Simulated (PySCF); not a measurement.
Someone meant to run DF-M06/def2-SV(P) (PySCF) on Cl6W, charge +1, doublet, geometry from GFN2-xTB (such geometries of metal compounds can be far from the true shape) (the multiplicity is a formal guess) (core potentials on W).

The PySCF input:
```python
from pyscf import gto, scf, dft

mol = gto.M(
    atom='''
W    -0.095870   -0.052543    0.201437
Cl    1.910165    0.840705   -1.067075
Cl    0.869052    0.198377    2.145533
Cl   -0.295857    0.044036   -2.324800
Cl   -2.104466   -0.875460    0.450235
Cl   -0.801419    2.056836    0.102828
Cl    0.839843   -2.035778   -0.183563
''',
    basis='dfe2-sv(p)',
    charge=1,
    spin=1,
    verbose=3,
)

mf = dft.UKS(mol)
mf.xc = 'm06'
mf = mf.density_fit(auxbasis='def2-universal-jkfit')
mf.kernel()
```

Output, abridged:

```
Traceback (most recent call last):
  File "site-packages/pyscf/gto/basis/__init__.py", line 695, in load
  File "site-packages/basis_set_exchange/api.py", line 213, in get_basis
  File "site-packages/basis_set_exchange/api.py", line 84, in _get_basis_metadata
KeyError: 'Basis set dfe2-sv(p) does not exist'

During handling of the above exception, another exception occurred:

Traceback (most recent call last):
  File "input.py", line 3, in <module>
    mol = gto.M(
          ^^^^^^
  File "site-packages/pyscf/gto/mole.py", line 119, in M
  File "site-packages/pyscf/gto/mole.py", line 2563, in build
  File "site-packages/pyscf/gto/mole.py", line 458, in format_basis
  File "site-packages/pyscf/gto/mole.py", line 493, in converter
  File "site-packages/pyscf/gto/mole.py", line 486, in load
  File "site-packages/pyscf/gto/basis/__init__.py", line 698, in load
pyscf.lib.exceptions.BasisNotFoundError: dfe2-sv(p)
```

Question: Diagnose this run.

Answer: The basis name is misspelt as dfe2-sv(p). The run stops with an error: `pyscf.lib.exceptions.BasisNotFoundError: dfe2-sv(p)`. Mend: type def2-SV(P). The input also leaves out the core potential on W, which this basis is made for and which PySCF does not add by itself, so set `ecp` too.
```diff
 ''',
-    basis='dfe2-sv(p)',
+    basis='def2-sv(p)',
+    ecp={'W': 'def2-sv(p)'},
     charge=1,
```
The mended run converges to -2827.14163 Eh.
